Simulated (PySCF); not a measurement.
Cartesian coordinates in Å; atom numbers follow the order of the lines, from 1:
```xyz
19

C    -0.3614    2.1950    2.0601
C    -0.6617    1.5985    1.0422
Si   -1.1232    0.6539   -0.4675
N    -0.5556   -1.0010   -0.3550
Si   -1.6770   -2.3424   -0.4736
Si    1.1424   -1.2344   -0.0419
O     1.8300    0.2111   -0.4880
C     2.7599    0.9692    0.2357
H    -0.0998    2.7272    2.9576
H    -2.6143    0.5804   -0.5316
H    -0.6224    1.3781   -1.6654
H    -0.9072   -3.5950   -0.2035
H    -2.7770   -2.2194    0.5292
H    -2.2925   -2.4356   -1.8327
H     1.6579   -2.3658   -0.8650
H     1.4516   -1.4909    1.3996
H     2.8264    1.9679   -0.2209
H     3.7654    0.5136    0.2108
H     2.4563    1.0960    1.2896
```

Geometry: PBE0-D3(BJ)/def2-SVP; GIAO shifts from PySCF 2.14, gas phase, non-relativistic, averaged over equivalent atoms.

At PBE0/pcSseg-1 (212 basis functions, 72 s wall time on 1 thread of an Arm Neoverse N1, shared host):
| atoms | δ (ppm) |
| --- | --- |
| C1 | 103.4 |
| C2 | 88.3 |
| C8 | 54.3 |
| Si6 | -16.8 |
| Si5 | -57.0 |
| Si3 | -57.9 |
| N4 | 8.1 |
| O7 | 18.0 |
| H15/H16 | 5.00 |
| H10/H11 | 4.81 |
| H12/H13/H14 | 4.57 |
| H17/H18/H19 | 3.76 |
| H9 | 2.46 |

Chemical shifts δ = σref − σ; $^{13}$C (184.41 ppm), $^{29}$Si (351.99 ppm), $^{1}$H (31.27 ppm) against TMS; $^{15}$N (265.67 ppm) against NH3; $^{17}$O (334.56 ppm) vs H2O, all at this level.

**Question.** What do these become at WP04/pcSseg-1?

**Answer.** 
```json
{"atoms": "C1", "δ at WP04/pcSseg-1": "93.9", "change": "-9.5"}
{"atoms": "C2", "δ at WP04/pcSseg-1": "81.3", "change": "-7.0"}
{"atoms": "C8", "δ at WP04/pcSseg-1": "55.9", "change": "+1.6"}
{"atoms": "Si6", "δ at WP04/pcSseg-1": "-32.4", "change": "-15.6"}
{"atoms": "Si5", "δ at WP04/pcSseg-1": "-58.6", "change": "-1.6"}
{"atoms": "Si3", "δ at WP04/pcSseg-1": "-63.3", "change": "-5.4"}
{"atoms": "N4", "δ at WP04/pcSseg-1": "3.2", "change": "-4.9"}
{"atoms": "O7", "δ at WP04/pcSseg-1": "12.1", "change": "-5.9"}
{"atoms": "H15/H16", "δ at WP04/pcSseg-1": "4.27", "change": "-0.73"}
{"atoms": "H10/H11", "δ at WP04/pcSseg-1": "4.08", "change": "-0.73"}
{"atoms": "H12/H13/H14", "δ at WP04/pcSseg-1": "3.84", "change": "-0.73"}
{"atoms": "H17/H18/H19", "δ at WP04/pcSseg-1": "3.58", "change": "-0.18"}
{"atoms": "H9", "δ at WP04/pcSseg-1": "2.14", "change": "-0.32"}
```

Chemical shifts δ = σref − σ; $^{13}$C (σ = 172.44 ppm) and $^{29}$Si (σ = 338.69 ppm) and $^{1}$H (σ = 31.56 ppm) vs TMS; $^{15}$N (σ = 246.90 ppm) against NH3; $^{17}$O (σ = 317.54 ppm) vs H2O, all at this level.

The largest change is at Si6 (silicon bonded to N, O, 2 H). Cost: 212 basis functions, 68 s wall time on 1 thread of an Arm Neoverse N1, shared host. The order of the carbon signals is the same at both levels.

Experimental scales use liquid or dissolved standards, which lie at an offset from isolated NH3 (liquid NH3: subtract about 20 ppm) and H2O (liquid H2O: subtract about 36 ppm).
